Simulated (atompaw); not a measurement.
Cf: one change to a PAW (atompaw) potential, before and after

- Element: Cf (Z = 98)
- Generator: atompaw 4.2.0.5
- Type: PAW
- Functional: PBE
- Relativity: scalar-relativistic
- Frozen core: [Xe] 4f14 5d10
- Valence charge: 20
- Reference configuration: 5f9.5 6s2 6p6 6d0.5 7s2 7p0
- Partial waves: 6s (bound): rc 1.40 bohr; 7s (bound): rc 2.00 bohr; 6p (bound): rc 2.35 bohr; 7p (bound, empty): rc 3.00 bohr; 6d (bound): rc 3.00 bohr; 6d channel at 4.65 Ry: rc 3.00 bohr; 5f (bound): rc 1.35 bohr; 5f channel at 0.95 Ry: rc 1.35 bohr
- Local potential: bessel scheme, radius 2.95 bohr
- Core correction: smooth core density matched at 1.85 bohr
- Augmentation charge: sinc compensation charge, radius 2.70 bohr; PAW radius 3.00 bohr; waves and projectors: custom rrkj gramschmidtortho

Change: all radii scaled by about 1.04 (s 1.46, p 2.46, d 3.12, f 1.40 bohr); local potential bessel scheme, radius 3.08 bohr; augmentation sinc compensation charge, radius 2.82 bohr; PAW radius 3.12 bohr; waves and projectors: custom rrkj gramschmidtortho; core correction smooth core density matched at 1.94 bohr.

Cutoffs: the cutoffs (Ry, on a coarse ladder) from which the occupation-weighted sum of valence levels, in a spherical-Bessel basis at the reference potential, stays within 10 and 1 mRy of its value at 400 Ry; they do not see the model core or the augmentation charge, which bear on the density cutoff.

Task: What does the change do?

Result: The potential gets softer (110 Ry and 180 Ry → 100 Ry and 160 Ry); neither file shows a bound ghost. A larger radius leaves more room for a smooth pseudo-wave, so fewer plane waves are needed.

```json
{"quantity": "cutoff, loose", "base": "110 Ry", "changed": "100 Ry"}
{"quantity": "cutoff, tight", "base": "180 Ry", "changed": "160 Ry"}
{"quantity": "bound ghosts", "base": "none", "changed": "none"}
{"quantity": "lowest overlap eigenvalue by channel", "base": "s 0.24, p 0.07, d 0.88, f 1.00", "changed": "s 0.20, p 0.55, d 0.88, f 1.00"}
```

 The cutoffs see the waves, projectors and local potential, not the compensation charge or the core.

Of two timed runs behind this, the shorter took 9.7 s of wall time and the longer 9.9 s, on one thread (processor not recorded).
